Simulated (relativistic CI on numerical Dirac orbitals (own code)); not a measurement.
# One change at a time: Og XIV

Base calculation: Dirac-Coulomb-Breit CI, KLI orbitals optimised for each configuration, QED by a radiative potential, unscaled Slater integrals.

CI space (outside the closed core [Xe] 4f14 5d10 6s2): 5f¹⁴6p⁶6d⁵, 5f¹⁴6p⁶6d⁴7s, 5f¹⁴6p⁶6d⁴6f, 5f¹⁴6p⁵6d⁶, 5f¹⁴6p⁶6d⁴7p, 5f¹⁴6p⁶6d³7s7p, 5f¹⁴6p⁶6d³6f7s, 5f¹⁴6p⁶6d⁴5g, 5f¹⁴6p⁶6d⁴6g, 5f¹⁴6p⁶6d⁴7d, 5f¹⁴6p⁶6d³5g7p, 5f¹⁴6p⁶6d⁴8s, 5f¹⁴6p⁵6d⁵7s, 5f¹⁴6p⁶6d⁴8p, 5f¹⁴6p⁶6d⁴7f, 5f¹³6p⁶6d⁶, 5f¹⁴6p⁶6d⁴9p, 5f¹⁴6p⁶6d³7s², 5f¹⁴6p⁶6d²6f7s², 5f¹⁴6p⁶6d²7s²7p, 5f¹⁴6p⁶6d²5g7s², 5f¹⁴6p⁶6d²6g7s², 5f¹⁴6p⁶6d³7p², 5f¹⁴6p⁶6d²7s7p², 5f¹⁴6p⁶6d²6f7p², 5f¹⁴6p⁶6d²7p³, 5f¹⁴6p⁶6d²5g7p², 5f¹⁴6p⁶6d²6g7p². Double excitations out of closed p, d and f shells are left out; levels of such configurations are missing from the list, as are those of other unlisted configurations, and high levels can miss mixing partners.

Variants: (1) only the first 3 configurations. Shifts of the energy above 5f¹⁴6p⁶6d⁵ ⁴P5/2, in cm⁻¹, for the lowest level and the first level of each name with at least 55 % of one term (blank where a level changes its place among those of its configuration and J or its character, or is not in the variant):

| Level | Base | Δ(1) |
| --- | --- | --- |
| 5f¹⁴6p⁶6d⁵ ⁴P5/2 | 0 | 0 |
| 5f¹⁴6p⁶6d⁵ ²D3/2 | 103054 | +1532 |
| 5f¹⁴6p⁶6d⁵ ⁴D1/2 | 133093 | +588 |
| 5f¹⁴6p⁶6d⁵ ²I13/2 | 137989 | +557 |
| 5f¹⁴6p⁶6d⁵ ²G7/2 | 148409 | +1215 |
| 5f¹⁴6p⁶6d⁵ ⁴F5/2 | 150574 | +1362 |
| 5f¹⁴6p⁶6d⁵ ²G9/2 | 170916 | +2216 |
| 5f¹⁴6p⁶6d⁵ ²P3/2 | 187048 | +3197 |
| 5f¹⁴6p⁶6d⁴7s ⁶D3/2 | 236550 | -445 |
| 5f¹⁴6p⁶6d⁴7s ⁴H11/2 | 320615 | -60 |
| 5f¹⁴6p⁶6d⁴7s ⁴D1/2 | 336910 | +954 |

At this charge energies of transitions that change n are usually good to better than 1 %, and those within a shell (Δn = 0) to a few per cent. Terms inside the open d or f shell come out 10 to 20 % too wide with unscaled integrals. Levels and lines within the n = 5 or 6 shells can be off by up to 10 % or somewhat more, and those that change n by about 2 %, since core polarisation is missing.

Ionisation energy from the two ground configurations alone: base 223.324 eV.

LS names give the leading component of a level, which can be under half, so a name can repeat, a term be missing and a line seem to break the LS rules.

Of two timed runs behind this, the shorter needed 0.58 s of wall time and the longer 14 s, on one thread of Arm Neoverse V1 or Intel Xeon Platinum 8375C (Ice Lake). The hosts were shared with other jobs, which can slow a run.
